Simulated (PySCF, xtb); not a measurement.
C₃H₂F₂O₂, SMILES C=C1OC(F)(F)O1.

GFN2-xTB (xtb) at its own geometry gives an orbital gap of 5.57 eV and a dipole moment of 2.94 D.

Coordinates come from a TPSSh-D3(BJ)/def2-SVP optimisation. The structure was generated by enumeration, and PubChem lists no compound with its InChIKey, so it may never have been made.

Q: What does PBE/def2-TZVP in PySCF give? (The exact figures need the calculation; the answer reports its results.)

A: gap 5.74 eV (levels -6.33 and -0.59 eV), dipole 1.05 D.
